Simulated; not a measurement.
Basis sets compared for trans-Mn(OH)2(acac)2 (C10H16MnO6). Charge 0, multiplicity 4. Geometry PBE-D4/def2-SVP. The program on 8 threads of Intel Xeon 6975P-C on a shared host; times are rough, and most runs start from earlier orbitals.

```xyz
33

Mn   -0.137   -0.102    0.472
O    -0.531   -0.448    2.224
H    -0.106    0.233    2.784
O     0.234    0.247   -1.301
H     0.998   -0.296   -1.579
O    -1.978    0.313    0.082
C    -2.745   -0.401   -0.650
C    -4.040    0.267   -1.046
C    -2.472   -1.725   -1.061
C    -1.336   -2.446   -0.643
C    -1.188   -3.907   -0.994
O    -0.378   -1.968    0.063
H    -4.721   -0.414   -1.587
H    -4.545    0.659   -0.140
H    -3.809    1.141   -1.688
H    -3.225   -2.246   -1.665
H    -2.028   -4.283   -1.606
H    -1.117   -4.502   -0.061
H    -0.235   -4.058   -1.541
O     1.757   -0.468    0.754
C     2.695    0.402    0.661
C     4.092   -0.170    0.673
C     2.497    1.797    0.585
C     1.234    2.407    0.750
C     1.109    3.910    0.772
O     0.133    1.772    0.912
H     4.871    0.609    0.595
H     4.242   -0.749    1.607
H     4.203   -0.889   -0.165
H     3.379    2.444    0.496
H     2.088    4.419    0.833
H     0.466    4.219    1.621
H     0.590    4.233   -0.156
```

Single mean-field runs in def2-TZVP are fitted with def2-universal-jkfit.

Binding counts from free atoms (Mn sextet, O triplet, H doublet, C triplet) in the same basis, without a counterpoise term.

```json
{"level": "PBE-D4/def2-SVP", "functions": "335", "energy (Eh)": "-1991.2562", "HOMO (eV)": "-4.83", "LUMO (eV)": "-3.32", "binding per atom (eV)": "4.71", "wall time": "5.5 s"}
{"level": "PBE0-D4/def2-SVP", "functions": "335", "energy (Eh)": "-1991.2507", "HOMO (eV)": "-6.63", "LUMO (eV)": "-2.87", "binding per atom (eV)": "4.52", "wall time": "9.5 s"}
```

Estimate the rows for PBE-D4/def2-TZVP (with forces), PBE0-D4/def2-TZVP.


```csv
level,functions,energy (Eh),HOMO (eV),LUMO (eV),binding per atom (eV),wall time
PBE-D4/def2-TZVP (with forces),637,-1992.3713,-5.06,-3.43,4.65,12 s
PBE0-D4/def2-TZVP,637,-1992.3580,-6.73,-2.84,4.46,37 s
```
